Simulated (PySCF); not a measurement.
## Telling isomers of C₄H₄FN₃ apart by NMR

Non-relativistic, no solvent model, averaged over atoms made equivalent by symmetry, fast rotation or ring inversion, one conformer. J couplings at B3LYP/pcJ-1 (spin–dipole term left out of most H,H and C,H couplings); shieldings: GIAO PBE0/pcSseg-1; geometry: GFN2-xTB; PySCF.

Shifts are taken against calculated references (same method and geometry level): ¹H (σ = 31.72 ppm), ¹³C (σ = 186.93 ppm) vs TMS. Multiplet labels drop J under 1 Hz and among equivalent protons, and merge close values. Unscaled 3J(H,H) run several per cent high. Splittings of carbon signals by F and P are missing where no couplings were computed. Where no couplings were computed, multiplicities follow the n + 1 count of equivalent neighbours, and m marks all less simple cases (inequivalent or close neighbours, rings, F or P nearby). One-bond C–F couplings are unscaled and too large by tens of Hz. Shifts are as computed. Against solution values, carbons near 30 ppm lie about +3 ppm off and those near 130 ppm about +5 ppm. Of 1211 compounds with measured shifts, 218 miss one by over three times the rms of a fit or turn the order of signals round; such compounds aren't used in these exercises.

(1) Tabulate the signals of `Cc1nncnc1F`, `C=Cn1cnnc1F`, `Cc1cnc(F)nn1` and their relative energies.

(2) What is the quickest way to tell Cc1nncnc1F from Cc1cnc(F)nn1?

(3) What is the quickest way to tell C=Cn1cnnc1F from Cc1cnc(F)nn1?

(4) What is the quickest way to tell Cc1nncnc1F from C=Cn1cnnc1F?

## Answers

(1) 
```json
{"SMILES": "Cc1nncnc1F", "carbon types": "2×C 1×CH 1×CH3", "δC": "174.4, 160.9, 156.2, 19.9", "δH": "9.62 (m, 1H), 3.02 (s, 3H)", "E rel. (kcal/mol)": "0.0"}
{"SMILES": "C=Cn1cnnc1F", "carbon types": "1×C 2×CH 1×CH2", "δC": "164.1, 138.4, 130.9, 106.5", "δH": "8.11 (d, 1H), 6.85 (ddd, 1H), 5.62 (ddd, 1H), 5.29 (dd, 1H)", "E rel. (kcal/mol)": "12.5"}
{"SMILES": "Cc1cnc(F)nn1", "carbon types": "2×C 1×CH 1×CH3", "δC": "173.7, 163.2, 156.1, 21.3", "δH": "8.55 (s, 1H), 2.98 (d, 3H)", "E rel. (kcal/mol)": "1.2"}
```

Energies are electronic energies at PBE0/pcSseg-1 on these geometries, without zero-point or thermal terms, each for the one conformer computed, which needn't be the lowest.

(2) Both give the same number of carbon signals, with the same numbers of each carbon type, so the positions decide. The first has a substituted aromatic carbon next to a ring nitrogen (C) at 156.2 ppm, the second a substituted aromatic carbon next to a ring nitrogen (C) at 163.2 ppm. Their most deshielded carbons lie at 174.4 and 173.7 ppm. In the proton spectra the most deshielded non-exchanging signals are 9.62 (m, 1H) and 8.55 (s, 1H).

(3) Both give the same number of carbon signals, but DEPT or the intensities differ. The first has a terminal =CH2 carbon at 106.5 ppm, the second a methyl carbon on an aromatic ring (CH3) at 21.3 ppm. Their most deshielded carbons lie at 164.1 and 173.7 ppm. In the proton spectra the most deshielded non-exchanging signals are 8.11 (d, J = 2.1 Hz, 1H) and 8.55 (s, 1H).

(4) Both give the same number of carbon signals, but DEPT or the intensities differ. The first has a methyl carbon on an aromatic ring (CH3) at 19.9 ppm, the second a terminal =CH2 carbon at 106.5 ppm. Their most deshielded carbons lie at 174.4 and 164.1 ppm. In the proton spectra the most deshielded non-exchanging signals are 9.62 (m, 1H) and 8.11 (d, J = 2.1 Hz, 1H).

Wall times with 12 atoms in the input: PBE0/pcSseg-1 NMR shielding (3 runs), 17 to 37 s each; B3LYP/pcJ-1 indirect spin-spin coupling (2 runs), 48 s to 2.2 min each. They ran on one thread of various AMD EPYC and Arm Neoverse processors (where recorded). This isn't a like-for-like benchmark. Some hosts were shared, so the times are rough.
